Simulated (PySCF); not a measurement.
PBE0-D3(BJ)/def2-SVP geometry optimisation, IEF-PCM water with PySCF 2.14 and geomeTRIC: [VO(CN)5]3-, charge -3, multiplicity 2. Start (model start, shaken):

```
12

V     0.0000    0.0045   -0.0041
O    -0.0134   -0.0068    1.7251
C     0.0009    0.0201   -1.9874
N    -0.0093    0.0073   -3.1397
C     1.9816   -0.0140   -0.0004
N     3.1554   -0.0202   -0.0069
C    -2.0085   -0.0193   -0.0276
N    -3.1485   -0.0190    0.0041
C     0.0024    1.9772   -0.0377
N    -0.0081    3.1443    0.0017
C    -0.0230   -1.9872   -0.0147
N    -0.0121   -3.1291   -0.0121
```

| step | E − E(start) / kcal mol⁻¹ | largest force / Eh bohr⁻¹ |
| --- | --- | --- |
| 0 | 0.00 | 0.17061 |
| 1 | -27.69 | 0.09239 |
| 2 | -33.33 | 0.03774 |
| 3 | -35.83 | 0.01109 |
| 4 | -36.29 | 0.01670 |
| 5 | -36.54 | 0.00277 |
| 6 | -36.60 | 0.00224 |
| 7 | -36.62 | 0.00147 |
| 8 | -36.63 | 0.00092 |
| 9 | -36.64 | 0.00065 |
| 10 | -36.65 | 0.00297 |
| 11 | -36.65 | 0.00385 |
| 12 | -36.67 | 0.00339 |
| 13 | -36.70 | 0.00169 |
| 14 | -36.73 | 0.00067 |
| 15 | -36.72 | 0.00103 |
| 16 | -36.73 | 0.00050 |
| 17 | -36.73 | 0.00019 |

The optimisation met its thresholds. End point:

```
12

V    -0.0176   -0.0084    0.3133
O    -0.0432   -0.0190    1.8997
C     0.0200    0.0094   -2.0093
N     0.0367    0.0141   -3.1797
C     2.0817   -0.1928    0.0339
N     3.2405   -0.2924   -0.0794
C    -2.1067    0.1827   -0.0318
N    -3.2606    0.2867   -0.1834
C     0.1771    2.0882    0.0195
N     0.2816    3.2456   -0.1030
C    -0.1968   -2.1004   -0.0180
N    -0.2953   -3.2559   -0.1614
```

Metal–donor distances, start → end: O2 1.729 → 1.587 Å, C3 1.983 → 2.323 Å, C5 1.982 → 2.126 Å, C7 2.009 → 2.126 Å, C9 1.973 → 2.126 Å, C11 1.992 → 2.126 Å.

No frequencies were computed, so the end point may be a saddle point.

The job took 39 min on one thread of Intel Xeon Processor @ 2.50GHz (shared host), with 185 basis functions and a peak of 1.4 GiB, launched as `OMP_NUM_THREADS=1 python lf_run.py task.json out`.
